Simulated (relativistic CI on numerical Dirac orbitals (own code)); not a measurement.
**Forbidden transitions in Mc63+**

Calculated at this level of theory: Dirac-Coulomb-Breit CI, orbitals from a KLI potential per configuration, a model potential for QED, unscaled Slater integrals (own radial code, finite nucleus).

CI space (outside the closed core [Ar] 3d10): 4s2 4p6 4d10 4f6, 4s2 4p6 4d9 4f7, 4s2 4p6 4d10 4f5 5s, 4s2 4p5 4d10 4f7, 4s2 4p6 4d10 4f4 5s2, 4s2 4p6 4d10 4f5 5p, 4s2 4p6 4d10 4f4 5s 5p, 4s2 4p5 4d10 4f5 5s2, 4p6 4d10 4f8. Levels of other configurations are missing.

| λ vac (Å) | Lower | Upper | Type | A (s⁻¹) | log gf |
| --- | --- | --- | --- | --- | --- |
| 209.83 | 4s2 4p6 4d10 4f6 3G_4 [6] | 4s2 4p6 4d10 4f6 3F_4 [40] | M1 | 1.98e+05 | -4.93 |
| 211.22 | 4s2 4p6 4d10 4f6 3H_5 [7] | 4s2 4p6 4d10 4f6 3F_4 [40] | M1 | 3.07e+05 | -4.73 |
| 236.53 | 4s2 4p6 4d10 4f6 5D_2 [4] | 4s2 4p6 4d10 4f6 5G_2 [23] | M1 | 6.29e+05 | -4.58 |
| 242.39 | 4s2 4p6 4d10 4f6 3H_5 [7] | 4s2 4p6 4d10 4f6 3H_4 [32] | M1 | 8.34e+05 | -4.18 |
| 242.57 | 4s2 4p6 4d10 4f6 3F_3 [5] | 4s2 4p6 4d10 4f6 5G_3 [27] | M1 | 2.82e+05 | -4.76 |
| 249.41 | 4s2 4p6 4d10 4f6 3F_3 [5] | 4s2 4p6 4d10 4f6 3G_4 [25] | M1 | 3.04e+05 | -4.59 |
| 250.22 | 4s2 4p6 4d10 4f6 3K_6 [3] | 4s2 4p6 4d10 4f6 3I_5 [17] | M1 | 6.49e+05 | -4.17 |
| 250.71 | 4s2 4p6 4d10 4f6 5D_2 [4] | 4s2 4p6 4d10 4f6 3F_2 [19] | M1 | 4.82e+05 | -4.64 |
| 254.01 | 4s2 4p6 4d10 4f6 3H_5 [7] | 4s2 4p6 4d10 4f6 5I_6 [31] | M1 | 4.75e+05 | -4.22 |
| 255.97 | 4s2 4p6 4d10 4f6 3F_3 [5] | 4s2 4p6 4d10 4f6 5G_2 [23] | M1 | 9.91e+05 | -4.31 |
| 258.66 | 4s2 4p6 4d10 4f6 5D_1 [2] | 4s2 4p6 4d10 4f6 5D_2 [9] | M1 | 2.37e+06 | -3.93 |
| 258.91 | 4s2 4p6 4d10 4f6 3G_4 [6] | 4s2 4p6 4d10 4f6 5G_3 [27] | M1 | 1.17e+06 | -4.09 |
| 260.49 | 4s2 4p6 4d10 4f6 3K_6 [3] | 4s2 4p6 4d10 4f6 5G_5 [15] | M1 | 3.21e+05 | -4.44 |
| 260.51 | 4s2 4p6 4d10 4f6 3H_5 [7] | 4s2 4p6 4d10 4f6 3I_6 [28] | M1 | 3.61e+05 | -4.32 |
| 261.43 | 4s2 4p6 4d10 4f6 3G_4 [6] | 4s2 4p6 4d10 4f6 3H_5 [26] | M1 | 6.25e+05 | -4.15 |
| 261.96 | 4s2 4p6 4d10 4f6 3F_3 [5] | 4s2 4p6 4d10 4f6 3F_3 [20] | M1 | 4.19e+05 | -4.52 |
| 263.32 | 4s2 4p6 4d10 4f6 5D_1 [2] | 4s2 4p6 4d10 4f6 7F_0 [8] | M1 | 3.48e+06 | -4.44 |
| 269.46 | 4s2 4p6 4d10 4f6 3K_6 [3] | 4s2 4p6 4d10 4f6 3K_7 [12] | M1 | 9.53e+05 | -3.81 |
| 271.77 | 4s2 4p6 4d10 4f6 5D_2 [4] | 4s2 4p6 4d10 4f6 7F_1 [13] | M1 | 1.54e+06 | -4.29 |
| 272.66 | 4s2 4p6 4d10 4f6 3F_3 [5] | 4s2 4p6 4d10 4f6 3F_2 [19] | M1 | 2.58e+05 | -4.84 |
| 279.07 | 4s2 4p6 4d10 4f6 3G_4 [6] | 4s2 4p6 4d10 4f6 5H_4 [21] | M1 | 2.61e+05 | -4.56 |
| 286.61 | 4s2 4p6 4d10 4f6 3P_0 [1] | 4s2 4p6 4d10 4f6 5D_1 [2] | M1 | 1.48e+06 | -4.26 |
| 292.62 | 4s2 4p6 4d10 4f6 5D_2 [4] | 4s2 4p6 4d10 4f6 7F_3 [11] | M1 | 8.63e+05 | -4.11 |
| 293.24 | 4s2 4p6 4d10 4f6 3K_6 [3] | 4s2 4p6 4d10 4f6 5G_6 [10] | M1 | 1.37e+06 | -3.64 |
| 296.95 | 4s2 4p6 4d10 4f6 3F_3 [5] | 4s2 4p6 4d10 4f6 7F_4 [14] | M1 | 4.69e+05 | -4.25 |
| 305.18 | 4s2 4p6 4d10 4f6 3H_5 [7] | 4s2 4p6 4d10 4f6 3I_5 [17] | M1 | 5.11e+05 | -4.10 |
| 317.41 | 4s2 4p6 4d10 4f6 3G_4 [6] | 4s2 4p6 4d10 4f6 5G_5 [15] | M1 | 1.85e+05 | -4.51 |
| 320.61 | 4s2 4p6 4d10 4f6 3H_5 [7] | 4s2 4p6 4d10 4f6 5G_5 [15] | M1 | 5.01e+05 | -4.07 |
| 321.82 | 4s2 4p6 4d10 4f6 3G_4 [6] | 4s2 4p6 4d10 4f6 7F_4 [14] | M1 | 5.50e+05 | -4.11 |
| 322.96 | 4s2 4p6 4d10 4f6 3F_3 [5] | 4s2 4p6 4d10 4f6 7F_3 [11] | M1 | 4.17e+05 | -4.34 |

Terms are leading LS components. Brackets give the number of a level in order of energy, since labels repeat. The list gives strong lines, with weight on those to low levels, among the lowest 400 of 9685 levels, so that lines to higher ones, which can be the strongest, are missing. Levels whose partners in the same complex of configurations lie outside the list can be far off, and so can their lines. Rates are taken at the computed energies, electric ones in the length gauge.

At this charge energies of transitions that change n are usually good to better than 1 %, and those within a shell (Δn = 0) to a few per cent.

LS names give the leading component of a level, which can be under half, so a name can repeat, a term be missing and a line seem to break the LS rules.

Timing: the run behind this took 11 s of wall time on one thread (processor not recorded).
